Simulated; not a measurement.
Reactions of GeH7NOSi, SMILES `[OH][GeH2][NH][SiH3]`.

Isolated molecules relaxed with PBE0-D4/def2-TZVP; ΔE leaves out vibrations. CCSD(T)/CBS adds triple-zeta CCSD(T) − MP2 to the extrapolated MP2 energy (def2 sets, frozen cores). This one scheme is used for every species. DFT in def2-TZVPP. B3LYP here is the variant with VWN-RPA as its local correlation; programs differ in this. For Ge outer-core shells are correlated without core-valence functions, which leaves a few kJ/mol of doubt a bond. Scalar relativity is left out up to krypton. Each species was taken in one conformer, which may not be the lowest.

```json
{"reaction": "`[OH][GeH2][NH][SiH3]` + `SS` → `[OH][GeH2][S]S` + `N[SiH3]`", "CCSD(T)/CBS(def2) (kJ/mol)": "-26"}
{"reaction": "`[OH][GeH2][NH][SiH3]` + `C[SiH](O)O` → `C[SiH](O)O[SiH3]` + `[NH2][GeH2][OH]`", "CCSD(T)/CBS(def2) (kJ/mol)": "-41"}
{"reaction": "`[OH][GeH2][NH][SiH3]` + `B[Si](O)(F)Cl` → `B[Si](F)(Cl)O[SiH3]` + `[NH2][GeH2][OH]`", "CCSD(T)/CBS(def2) (kJ/mol)": "?"}
{"reaction": "`[OH][GeH2][NH][SiH3]` + `[CH3][Al]([F])[SH]` → `[CH3][Al]([F])[S][SiH3]` + `[NH2][GeH2][OH]`", "CCSD(T)/CBS(def2) (kJ/mol)": "?"}
{"reaction": "`[OH][GeH2][NH][SiH3]` + `[SiH3]C1[SiH2]S1` → `[SiH3]C1([SiH3])[SiH2]S1` + `[NH2][GeH2][OH]`", "CCSD(T)/CBS(def2) (kJ/mol)": "?"}
{"reaction": "`[OH][GeH2][NH][SiH3]` + H–F → `[OH][GeH2][F]` + `N[SiH3]`", "CCSD(T)/CBS(def2) (kJ/mol)": "-38"}
{"reaction": "`[OH][GeH2][NH][SiH3]` + H₂S → `[OH][GeH2][SH]` + `N[SiH3]`", "CCSD(T)/CBS(def2) (kJ/mol)": "-23"}
{"reaction": "`[OH][GeH2][NH][SiH3]` + `[OH][Al]([F])[F]` → `[F][Al]([F])[O][SiH3]` + `[NH2][GeH2][OH]`", "CCSD(T)/CBS(def2) (kJ/mol)": "-43"}
{"reaction": "`[OH][GeH2][NH][SiH3]` + `F[CH]([AlH2])[SiH3]` → `F[CH]([AlH2])[SiH2][SiH3]` + `[NH2][GeH2][OH]`", "CCSD(T)/CBS(def2) (kJ/mol)": "61"}
{"reaction": "`[OH][GeH2][NH][SiH3]` + CH₃SH → `C[S][GeH2][OH]` + `N[SiH3]`", "CCSD(T)/CBS(def2) (kJ/mol)": "-20"}
```

Task: Fill in the missing values. (Best estimate.)

Result: the program gave: `[OH][GeH2][NH][SiH3]` + `B[Si](O)(F)Cl` → `B[Si](F)(Cl)O[SiH3]` + `[NH2][GeH2][OH]`: -39.9 kJ/mol; `[OH][GeH2][NH][SiH3]` + `[CH3][Al]([F])[SH]` → `[CH3][Al]([F])[S][SiH3]` + `[NH2][GeH2][OH]`: +2.3 kJ/mol; `[OH][GeH2][NH][SiH3]` + `[SiH3]C1[SiH2]S1` → `[SiH3]C1([SiH3])[SiH2]S1` + `[NH2][GeH2][OH]`: +42.6 kJ/mol.

Largest T1 diagnostic: 0.013, for `F[CH]([AlH2])[SiH2][SiH3]`.

Wall-clock times of runs on species here (2 to 13 atoms): PBE0-D4/def2-TZVPP single point (23 runs), 0.15 to 6.5 s each on 2 to 4 threads, plus one NVIDIA H100 GPU for one of the runs; PBE0-D4/def2-TZVP relaxation (23 runs), 0.6 s to 5.6 min each on 2 to 4 threads, plus one NVIDIA H100 GPU for one of the runs; CCSD(T)/def2-TZVPP single point (23 runs), 0.25 s to 11 min each on 2 to 4 threads, plus one NVIDIA H100 GPU for 3 of the runs; PBE0-D4/def2-TZVP vibrational analysis (16 runs), 1.2 s to 3.8 min each on 2 to 4 threads. They ran on various AMD EPYC, Arm Neoverse and Intel Xeon processors (where recorded). Some hosts and some GPUs were shared, and the program was a development build.
